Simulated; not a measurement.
Values are calculated unless marked as measured or tabulated.
Question: Ionisation of Hs, [Rn] 5f14 6d6 7s2, to Hs+, [Rn] 5f14 6d5 7s2, under several functionals. Dirac Kohn-Sham, spin-unpolarised, spherical densities, point nucleus; open shells are shared between the two j in proportion to 2j + 1; a radial shooting solver on a logarithmic mesh with Libxc functionals. The NIST Atomic Spectra Database gives 7.6 eV (semi-empirical). Rank these functionals by the error of their Delta-SCF ionisation energy: SOGGA; exchange-only LDA; PW91; AM05.

Answer: From best to worst: exchange-only LDA 8.550 eV (+0.950); SOGGA 9.503 eV (+1.903); AM05 9.566 eV (+1.966); PW91 9.616 eV (+2.016). Spin polarisation and multiplet splitting are left out, so open shells lie too high by an amount that depends on their filling. Sharing an open shell by 2j + 1 raises it above the true ground level by a part of the spin-orbit splitting, which enters the differences from NIST.

Beside tabulated values, note that spin-unpolarised runs miss the spin-polarisation part of the exchange energy of open shells.

Cost: 8 timed runs behind this needed 0.29 to 0.32 s of wall time each (median 0.32 s), on one thread of Arm Neoverse N1. The hosts were shared with other jobs, which can slow a run.
